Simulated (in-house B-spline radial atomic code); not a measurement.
Whole-atom quantities along the 17-electron series, configuration 1s2 2s2 2p6 3s2 3p1/2(2) 3p3/2(3). Breit and QED terms are first order and not part of the total energy; the density at the nucleus is averaged over the nuclear charge. Computed with an all-electron radial atomic-structure program (B-spline basis): Dirac-Hartree-Fock, jj configuration that fills j = l - 1/2 first, finite nuclei.

```json
{"ion": "Pa74+", "Z": "91", "E/Z² (Eh)": "-2.473", "Σ<r²> (bohr²)": "0.18934", "n(0)/Z³ (bohr⁻³)": "6.6589", "Lamb diamagnetic shielding (ppm)": "9402.31", "repulsion over attraction": "0.033459", "Breit energy (eV)": "796.77", "self-energy (eV)": "869.74", "vacuum polarisation (eV)": "-203.48"}
{"ion": "U75+", "Z": "92", "E/Z² (Eh)": "-2.4826", "Σ<r²> (bohr²)": "0.18394", "n(0)/Z³ (bohr⁻³)": "6.8877", "Lamb diamagnetic shielding (ppm)": "9576.34", "repulsion over attraction": "0.033", "Breit energy (eV)": "827.59", "self-energy (eV)": "911.32", "vacuum polarisation (eV)": "-216.39"}
{"ion": "Np76+", "Z": "93", "E/Z² (Eh)": "-2.4925", "Σ<r²> (bohr²)": "0.17873", "n(0)/Z³ (bohr⁻³)": "7.3199", "Lamb diamagnetic shielding (ppm)": "9756.05", "repulsion over attraction": "0.032541", "Breit energy (eV)": "859.51", "self-energy (eV)": "954.87", "vacuum polarisation (eV)": "-230.68"}
{"ion": "Pu77+", "Z": "94", "E/Z² (Eh)": "-2.5024", "Σ<r²> (bohr²)": "0.1737", "n(0)/Z³ (bohr⁻³)": "7.5798", "Lamb diamagnetic shielding (ppm)": "9937.83", "repulsion over attraction": "0.032096", "Breit energy (eV)": "892.3", "self-energy (eV)": "1000.39", "vacuum polarisation (eV)": "-245.3"}
{"ion": "Am78+", "Z": "95", "E/Z² (Eh)": "-2.5126", "Σ<r²> (bohr²)": "0.16884", "n(0)/Z³ (bohr⁻³)": "7.9654", "Lamb diamagnetic shielding (ppm)": "10124.9", "repulsion over attraction": "0.031653", "Breit energy (eV)": "926.2", "self-energy (eV)": "1048.02", "vacuum polarisation (eV)": "-261.21"}
{"ion": "Cm79+", "Z": "96", "E/Z² (Eh)": "-2.523", "Σ<r²> (bohr²)": "0.16414", "n(0)/Z³ (bohr⁻³)": "8.465", "Lamb diamagnetic shielding (ppm)": "10317.4", "repulsion over attraction": "0.031213", "Breit energy (eV)": "961.26", "self-energy (eV)": "1097.82", "vacuum polarisation (eV)": "-278.47"}
{"ion": "Bk80+", "Z": "97", "E/Z² (Eh)": "-2.5336", "Σ<r²> (bohr²)": "0.1596", "n(0)/Z³ (bohr⁻³)": "8.9183", "Lamb diamagnetic shielding (ppm)": "10513.9", "repulsion over attraction": "0.03078", "Breit energy (eV)": "997.38", "self-energy (eV)": "1149.84", "vacuum polarisation (eV)": "-296.63"}
{"ion": "Cf81+", "Z": "98", "E/Z² (Eh)": "-2.5444", "Σ<r²> (bohr²)": "0.15521", "n(0)/Z³ (bohr⁻³)": "9.3722", "Lamb diamagnetic shielding (ppm)": "10715", "repulsion over attraction": "0.030354", "Breit energy (eV)": "1034.63", "self-energy (eV)": "1204.16", "vacuum polarisation (eV)": "-315.9"}
{"ion": "Es82+", "Z": "99", "E/Z² (Eh)": "-2.5554", "Σ<r²> (bohr²)": "0.15095", "n(0)/Z³ (bohr⁻³)": "9.8784", "Lamb diamagnetic shielding (ppm)": "10921.5", "repulsion over attraction": "0.029933", "Breit energy (eV)": "1073.09", "self-energy (eV)": "1260.92", "vacuum polarisation (eV)": "-336.56"}
{"ion": "Fm83+", "Z": "100", "E/Z² (Eh)": "-2.5666", "Σ<r²> (bohr²)": "0.14684", "n(0)/Z³ (bohr⁻³)": "10.385", "Lamb diamagnetic shielding (ppm)": "11133.1", "repulsion over attraction": "0.029517", "Breit energy (eV)": "1112.77", "self-energy (eV)": "1320.26", "vacuum polarisation (eV)": "-358.48"}
{"ion": "Md84+", "Z": "101", "E/Z² (Eh)": "-2.5781", "Σ<r²> (bohr²)": "0.14285", "n(0)/Z³ (bohr⁻³)": "10.959", "Lamb diamagnetic shielding (ppm)": "11350.8", "repulsion over attraction": "0.029104", "Breit energy (eV)": "1153.77", "self-energy (eV)": "1382.37", "vacuum polarisation (eV)": "-382.04"}
{"ion": "No85+", "Z": "102", "E/Z² (Eh)": "-2.5898", "Σ<r²> (bohr²)": "0.13899", "n(0)/Z³ (bohr⁻³)": "11.573", "Lamb diamagnetic shielding (ppm)": "11574.6", "repulsion over attraction": "0.028696", "Breit energy (eV)": "1196.11", "self-energy (eV)": "1447.42", "vacuum polarisation (eV)": "-407.23"}
{"ion": "Lr86+", "Z": "103", "E/Z² (Eh)": "-2.6017", "Σ<r²> (bohr²)": "0.13525", "n(0)/Z³ (bohr⁻³)": "12.166", "Lamb diamagnetic shielding (ppm)": "11804.1", "repulsion over attraction": "0.028293", "Breit energy (eV)": "1239.79", "self-energy (eV)": "1515.6", "vacuum polarisation (eV)": "-433.89"}
{"ion": "Rf87+", "Z": "104", "E/Z² (Eh)": "-2.614", "Σ<r²> (bohr²)": "0.13162", "n(0)/Z³ (bohr⁻³)": "12.863", "Lamb diamagnetic shielding (ppm)": "12041", "repulsion over attraction": "0.027893", "Breit energy (eV)": "1284.98", "self-energy (eV)": "1587.2", "vacuum polarisation (eV)": "-462.7"}
{"ion": "Db88+", "Z": "105", "E/Z² (Eh)": "-2.6265", "Σ<r²> (bohr²)": "0.12811", "n(0)/Z³ (bohr⁻³)": "13.609", "Lamb diamagnetic shielding (ppm)": "12285.2", "repulsion over attraction": "0.027496", "Breit energy (eV)": "1331.68", "self-energy (eV)": "1662.51", "vacuum polarisation (eV)": "-493.54"}
{"ion": "Sg89+", "Z": "106", "E/Z² (Eh)": "-2.6394", "Σ<r²> (bohr²)": "0.12469", "n(0)/Z³ (bohr⁻³)": "14.408", "Lamb diamagnetic shielding (ppm)": "12536.9", "repulsion over attraction": "0.027102", "Breit energy (eV)": "1379.97", "self-energy (eV)": "1741.82", "vacuum polarisation (eV)": "-526.58"}
{"ion": "Bh90+", "Z": "107", "E/Z² (Eh)": "-2.6526", "Σ<r²> (bohr²)": "0.12138", "n(0)/Z³ (bohr⁻³)": "15.264", "Lamb diamagnetic shielding (ppm)": "12796.7", "repulsion over attraction": "0.026712", "Breit energy (eV)": "1429.9", "self-energy (eV)": "1825.48", "vacuum polarisation (eV)": "-562.01"}
```

Task: With what power of Z does the column «Breit energy (eV)» change over this range?

Result: A fit of the logarithm of its size against log Z from Z = 91 to 107 has slope 3.61.

Timing: 17 timed runs behind this took 0.14 to 0.77 s of wall time each (median 0.22 s), on one thread (processor not recorded).
